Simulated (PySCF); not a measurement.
# C3H7B: core ionisation energies

Compound: C3H7B.
Atom-mapped SMILES: `[BH2:1][CH:2]1[CH2:3][CH2:4]1`

Structure used (PBE0-D3(BJ)/def2-SVP), in Å, numbered top down from 1:
```xyz
11
C3H7B angstrom
B      1.5920    0.1850    0.2041
C      0.2050    0.4564   -0.3785
C     -0.9980    0.2381    0.5483
C     -0.7551   -0.7254   -0.5372
H      1.7228   -0.7124    1.0108
H      2.5641    0.8364   -0.1057
H      0.0706    1.2555   -1.1140
H     -1.8159    0.9554    0.4428
H     -0.7940   -0.0662    1.5779
H     -1.4030   -0.6984   -1.4170
H     -0.3777   -1.7192   -0.2834
```

Method: delta-SCF UKS SCAN, pcX-2 on the ionised atom, pcseg-1 elsewhere, spin-free X2C in PySCF 2.14.0. Vertical ΔSCF values, vacuum level as zero.

**Question.** What binding energy does each computed site have?

**Answer.** 
```json
{"atom(s)": "B1", "bonded to": "C and 2 H", "level": "B 1s", "binding energy (eV)": "195.56", "above the level's lowest (eV)": "0.00", "count": "1"}
{"atom(s)": "C2", "bonded to": "2 C, H and B", "level": "C 1s", "binding energy (eV)": "290.34", "above the level's lowest (eV)": "0.00", "count": "1"}
{"atom(s)": "C3/C4", "bonded to": "2 C and 2 H", "level": "C 1s", "binding energy (eV)": "290.96", "above the level's lowest (eV)": "+0.62", "count": "2"}
```

The listed C 1s values span 0.62 eV, from C2 (bonded to 2 C, H and B) to C3/C4 (bonded to 2 C and 2 H).

**Question.** Which effective nuclear charge Zeff reproduces each element's mean 1s value in the hydrogen-like formula E = 13.606 eV × Zeff²?

**Answer.** B (Z = 5): mean 195.6 eV, Zeff = 3.79, Z − Zeff = 1.21; C (Z = 6): mean 290.8 eV, Zeff = 4.62, Z − Zeff = 1.38. Means run over the listed sites, weighted by atom count.

The first atom of each set that the bonding makes equivalent was ionised and stands for the set. Spin contamination (⟨S²⟩ against 0.75 for a pure doublet) is marked for B 1s of B1 (0.88), which makes this value less certain. Geometry: PBE0-D3(BJ)/def2-SVP, one conformer, isolated molecule.

Time and hardware: the PySCF run behind this (11 atoms in its input) took 14 s on one thread (processor not recorded).
